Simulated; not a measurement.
`N#[C][Ge]([F])([F])[Cl]` + CH₄ → `[CH3][Ge]([F])([F])[Cl]` + `C#N` at 400 K and 1 bar (formal exchange of groups at a Ge–C bond).

Gas-phase electronic energies from the program, PBE0-D4/def2-TZVP geometries. CCSD(T)/CBS is the MP2 limit (def2-TZVPP, def2-QZVPP) plus CCSD(T) − MP2 in def2-TZVPP, frozen cores. This one scheme is used for every species. For Ge outer-core shells are correlated without core-valence functions, which leaves a few kJ/mol of doubt a bond. Scalar relativity is left out up to krypton.

| species | CCSD(T)/CBS energy (Eh) | H − E (kJ/mol) | S (J/(mol·K)) |
| --- | --- | --- | --- |
| `N#[C][Ge]([F])([F])[Cl]` | -2828.32527 | 70.8 | 393.7 |
| CH₄ | -40.46206 | 131.3 | 197.2 |
| `[CH3][Ge]([F])([F])[Cl]` | -2775.47323 | 145.5 | 389.2 |
| `C#N` | -93.32098 | 56.1 | 211.9 |

H − E and S are ideal-gas, rigid-rotor, harmonic terms from PBE0-D4/def2-TZVP. 1 Eh = 2625.50 kJ/mol, R = 8.31446 J/(mol·K).

Q: By hand: ΔE, ΔH, ΔS and ΔG.

A: ΔE = (-2775.47323) + (-93.32098) − (-2828.32527) − (-40.46206) = -0.00688 Eh = -18.1 kJ/mol. Δ(H − E) = 145.5 + 56.1 − 70.8 − 131.3 = -0.5, so ΔH = -18.6 kJ/mol. ΔS = 389.2 + 211.9 − 393.7 − 197.2 = 10.2 J/(mol·K). ΔG = -18.6 − 400 × (10.2)/1000 = -22.7 kJ/mol.

Q: By hand: the equilibrium constant, and the temperature at which ΔG would vanish if ΔH and ΔS stayed fixed.

A: log₁₀ K = −ΔG/(RT ln 10) = 3.0. ΔH and −TΔS have one sign here, so there is no such temperature.

The number of gas molecules stays the same, so ΔS is small and ΔH decides. A doubt of 5 kJ/mol in ΔE shifts log₁₀ K by 0.7 here. These are equilibria of isolated gas molecules and say nothing of rates. Largest T1 diagnostic: 0.014 (customary marks: 0.02 for closed shells, 0.045 for open ones).

Wall-clock times of runs on species here (3 to 8 atoms): PBE0-D4/def2-TZVPP single point (4 runs), 0.25 to 7.5 s each on 2 to 4 threads; PBE0-D4/def2-TZVP relaxation (4 runs), 0.85 to 44 s each on 2 to 4 threads; MP2/def2-QZVPP single point (2 runs), 9.5 to 20 s each on 4 threads; PBE0-D4/def2-TZVP vibrational analysis (4 runs), 1.7 s to 2.1 min each on 2 to 4 threads. The processor was Intel Xeon 6975P-C (where recorded). Some hosts were shared, and the program was a development build.
